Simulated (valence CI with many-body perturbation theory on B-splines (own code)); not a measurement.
Which ion has this spectrum?

A relativistic CI+MBPT calculation for an atom or ion with 51 electrons gives these levels (cm⁻¹):

| J | Parity | E | g |
| --- | --- | --- | --- |
| 5/2 | odd | 0.0 | 0.66 |
| 7/2 | odd | 60837 | 0.93 |
| 5/2 | odd | 72557 | 0.93 |
| 3/2 | odd | 78152 | 0.87 |
| 1/2 | odd | 87417 | -0.26 |
| 9/2 | odd | 93663 | 1.03 |
| 15/2 | odd | 101271 | 1.00 |
| 11/2 | odd | 107808 | 1.04 |
| 7/2 | odd | 112393 | 1.17 |
| 13/2 | odd | 113789 | 1.03 |
| 9/2 | odd | 131898 | 1.18 |
| 5/2 | odd | 146276 | 1.31 |
| 11/2 | odd | 151520 | 1.20 |
| 9/2 | odd | 158883 | 0.98 |

The energies are calculated, and their last digits are not significant.

Task: Which is it?
A. U41+
B. Ra37+
C. Ac38+
D. Rn35+

Result: C. Ac38+, ground level (4f5/2^5) J=5/2.

Cost: the run behind this took 5.4 min of wall time on one thread of Intel Xeon at 2.3 GHz. The host was shared with other jobs.
